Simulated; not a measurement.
Program: an electronic-structure code. Geometries: PBE0-D4/def2-TZVP. ΔE: electronic, gas phase. CCSD(T)/CBS is the MP2 limit (def2-TZVPP, def2-QZVPP) plus CCSD(T) − MP2 in def2-TZVPP, frozen cores. Functionals use def2-TZVPP. One conformer a species, not always the lowest.

`CC([SiH3])CCl` + `C=CC` → `C/C=C/CCl` + `CC[SiH3]`  (formal exchange of groups at a C–C bond)

`CC([SiH3])CCl`:

```xyz
14

C     0.920    0.682    0.985
C     0.310    0.094   -0.284
Si   -0.219   -1.700   -0.003
C    -0.866    0.892   -0.797
Cl   -0.413    2.563   -1.277
H     1.252    1.709    0.815
H     1.781    0.100    1.319
H     0.192    0.699    1.801
H     1.072    0.064   -1.073
H    -0.771   -2.287   -1.254
H    -1.265   -1.762    1.054
H     0.956   -2.499    0.435
H    -1.309    0.444   -1.686
H    -1.640    1.002   -0.035
```

`C=CC`:

Cartesian coordinates in Å:
```
C 0.809 -1.089 0.281
C 0.187 0.059 0.508
C -0.689 0.767 -0.468
H 0.715 -1.606 -0.670
H 1.433 -1.555 1.034
H 0.312 0.539 1.476
H -1.699 0.895 -0.068
H -0.308 1.770 -0.681
H -0.760 0.220 -1.411
```

`C/C=C/CCl`:

Z-matrix (Å, degrees):
```
C
C 1 1.488
H 1 1.094 2 111.1
H 1 1.095 2 110.8 3 118.3
H 1 1.091 2 111.5 3 -121.0
C 2 1.328 1 125.1 3 120.7
H 2 1.089 1 116.5 3 -59.3
C 6 1.480 2 123.4 1 -179.2
H 6 1.088 2 120.1 1 0.8
Cl 8 1.800 6 111.3 2 -116.7
H 8 1.090 6 112.2 2 125.7
H 8 1.089 6 111.8 2 2.5
```

`CC[SiH3]`:

Z-matrix (Å, degrees):
```
C
C 1 1.526
H 1 1.093 2 111.4
H 1 1.093 2 111.6 3 120.1
H 1 1.093 2 111.4 3 -119.8
Si 2 1.876 1 113.4 3 59.9
H 2 1.095 1 110.5 3 -178.6
H 2 1.095 1 110.5 3 -61.7
H 6 1.489 2 110.4 1 -59.6
H 6 1.489 2 110.4 1 59.7
H 6 1.489 2 111.1 1 -180.0
```

(1) Is it downhill or uphill in electronic energy at CCSD(T)/CBS, and by how much? (Estimate.)

(2) What do these levels give: ωB97M-V, PBE, r2SCAN, PBE0, HF/def2-QZVPP, HF/CBS(def2)? (Estimate.)

Largest T1 diagnostic among the species: 0.010.

Answers

(1) Computed: Downhill: ΔE = -5.9 kJ/mol.

(2) The calculation gave: ωB97M-V -7.0, PBE -14.4, r2SCAN -11.1, PBE0 -13.7, HF/def2-QZVPP -16.5, HF/CBS(def2) -16.6 kJ/mol.

The D4 term adds +6.3 kJ/mol with B3LYP and +3.4 kJ/mol with PBE0; it sums over pairs of atoms, weighted by their polarisabilities, and B3LYP, whose exchange is more repulsive, gets the larger term. In def2-TZVPP, CCSD(T) changes the Hartree–Fock value by +9.7 kJ/mol (the triples alone add +1.3 kJ/mol) and MP2 changes it by +10.2 kJ/mol.

B3LYP here is the variant with VWN-RPA as its local correlation; programs differ in this.

Wall-clock times of runs on species here (9 to 14 atoms): PBE0-D4/def2-TZVPP single point (4 runs), 1.2 to 3.8 s each; B97M-V/def2-TZVPP single point (3 runs), 3.1 to 8.5 s each; wB97M-V/def2-TZVPP single point (4 runs), 3.3 to 14 s each; MP2/def2-QZVPP single point (4 runs), 7.5 to 34 s each; PBE0-D4/def2-TZVP vibrational analysis (3 runs), 38 s to 2.6 min each; CCSD(T)/def2-TZVPP single point (4 runs), 11 s to 11 min each. They ran on 2 to 4 threads of Arm Neoverse V1 or Arm Neoverse V2 (where recorded). Some hosts were shared, and the program was a development build.
